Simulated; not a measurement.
Results of a calculation; reference values are marked as such.
Ionisation ladder of antimony, from Sb I to Sb VII. Each ion is in the ground configuration listed by NIST, and IE = E(next ion) - E(this ion). Level of theory: Dirac Kohn-Sham, PBE, spin-unpolarised, spherical densities, finite nucleus; open shells fill j = l - 1/2 first; Fermi nuclear charge, rms radius 4.6802 fm (a radial shooting solver on a logarithmic mesh with Libxc functionals).

| species | configuration | E (hartree) | IE, Delta-SCF (eV) | -e(HOMO) (eV) | HOMO | <r> HOMO (bohr) | IE, NIST (eV) | kind | error (eV) |
|---|---|---|---|---|---|---|---|---|---|
| Sb I | [Kr] 4d10 5s2 5p3 | -6483.33638 | 7.960 | 4.516 | 5p3/2 | 2.98 | 8.608 | exp. | -0.648 |
| Sb II | [Kr] 4d10 5s2 5p2 | -6483.04386 | 16.385 | 12.315 | 5p1/2 | 2.61 | 16.63 | exp. | -0.241 |
| Sb III | [Kr] 4d10 5s2 5p1 | -6482.44173 | 25.023 | 20.586 | 5p1/2 | 2.44 | 25.324 | exp. | -0.301 |
| Sb IV | [Kr] 4d10 5s2 | -6481.52217 | 44.290 | 38.895 | 5s1/2 | 2.02 | 43.80 | exp. | +0.486 |
| Sb V | [Kr] 4d10 5s1 | -6479.89453 | 55.418 | 49.770 | 5s1/2 | 1.95 | 55.0 | semi-emp. | +0.418 |
| Sb VI | [Kr] 4d10 | -6477.85797 | 99.246 | 89.125 | 4d5/2 | 1.01 | 99.51 | exp. | -0.264 |
| Sb VII | [Kr] 4d9 | -6474.21077 | 120.14 | 109.53 | 4d5/2 | 0.979 | 117 | theory | +3.1 |

Reference values: NIST Atomic Spectra Database (exp. = measured, semi-emp. = semi-empirical, theory = theoretical value adopted there). Errors are taken from the NIST values before rounding. The ionisation energy per charge of the ion left behind rises most, in proportion, at Sb VI ([Kr] 4d10), from 11.084 to 16.541 eV. Against the entries that are not theoretical the mean signed error is -1.4 % and the largest -7.5 %. Spin polarisation and multiplet splitting are left out, so open shells lie too high by an amount that depends on their filling.

Beside tabulated values, note that spin-unpolarised runs miss the spin-polarisation part of the exchange energy of open shells.

Run times: 8 timed runs behind this took 0.14 to 5.5 s of wall time each (median 0.16 s), on one thread (processor not recorded).
